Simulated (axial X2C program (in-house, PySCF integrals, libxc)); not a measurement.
RaH⁺: cheaper levels and CCSD(T), 2c

All values were computed with an in-house all-electron X2C program for linear molecules (integrals from PySCF). Two-component (2c) means X2C with spin–orbit coupling and atomic mean-field two-electron Coulomb and Gaunt terms. Basis: Ra dyall-cv3z [15s17p11d7f1g], H dyall-v3z [6s2p1d] (cores contracted in-house); Gaussian nuclei, density fitting, unrestricted open shells. Masses: Ra 226.025 u, H 1.008 u.

State: Ω = 0 (closed shell); fragments Ra+ + H.

```csv
level,Re (Å),ωe (cm⁻¹),De (eV)
PBE0,2.219,1324.5,2.07
HF,2.268,1309.0,1.21
MP2,2.222,1342.0,1.79
CCSD,2.237,1304.2,2.01
TPSS,2.220,1318.3,2.46
```

Correlated methods: 10 electrons correlated (number of frozen shells: Ra 5 s, 4 p, 3 d, 1 f; H none), 234 virtual spin orbitals or spinors in MP2, 90 natural virtuals in coupled cluster.

CCSD(T), same Hamiltonian and basis:

Re = 2.237 Å, ωe = 1300.0 cm⁻¹, De = 2.01 eV; T1 = 0.011 (Lee–Taylor normalisation).

Task: Give the differences from CCSD(T) in the columns below.

Result: 

| level | ΔRe (Å) | Δωe (cm⁻¹) | ΔDe (eV) |
| --- | --- | --- | --- |
| PBE0 | -0.018 | 24 | 0.06 |
| HF | 0.031 | 9 | -0.80 |
| MP2 | -0.015 | 42 | -0.22 |
| CCSD | 0.000 | 4 | 0.00 |
| TPSS | -0.017 | 18 | 0.45 |

The state is one determinant whose occupation by symmetry is held fixed; it was picked as the lowest of a PBE0 search that is not exhaustive. The closed shell is kept restricted, so the energy runs too high when the bond is stretched far. Dissociation energies refer to the lowest single-determinant-based atoms at the same level and basis. CCSD and (T) use frozen natural virtuals with an MP2 correction for the truncation; (T) itself is uncorrected, so its De runs slightly low.

Timing: 5 timed runs behind this (inputs of 2 atoms) took 2.8 to 21 s of wall time each (median 3.9 s), on one thread of AMD EPYC 7B13 (Zen 3). The hosts were shared, so the times are rough.
